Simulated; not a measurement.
The structure below was handed to an optimiser as a first guess. Al2Cl4, start arrangement: two monomers face to face.

```xyz
6

Al     0.0000     0.0000    -1.7100
Al     0.0000     0.0000     1.7100
Cl     2.2300     0.0000    -1.7100
Cl    -2.2300     0.0000    -1.7100
Cl     0.0000     2.2300     1.7100
Cl     0.0000    -2.2300     1.7100
```
Charge 0, spin multiplicity 1.

**Question.** What does the optimisation end at, by PBE0-D3(BJ)/def2-TZVP, restricted as run?

**Answer.** After 9 energy evaluations the energy has fallen by 4.03 eV and the atoms rearrange to a network that is three-dimensional, 5 bonds (2 Al with 3 neighbours, 4 Cl with 1 neighbour), SMILES [Cl][Al]([Cl])[Al]([Cl])[Cl]. Against the start: Newly counted as bonds: Al1–Al2 (3.42 → 2.54 Å). The end point (D2d): very flat minimum (lowest mode 11 cm⁻¹; its symmetry is not resolved).

Final geometry:
```xyz
6

Al     0.0000     0.0000    -1.2707
Al     0.0000     0.0000     1.2707
Cl     1.7899     0.0000    -2.3495
Cl    -1.7899     0.0000    -2.3495
Cl     0.0000     1.7899     2.3495
Cl     0.0000    -1.7899     2.3495
```

Bonds are judged by distance (1.2 times the sum of covalent radii, 1.32 for bridging hydrogen, 1.5 where pieces are held stiffly; atoms across a flat four-ring of two O, N, S or halogen bridges, and doubly bridged s-block atoms, are not joined).
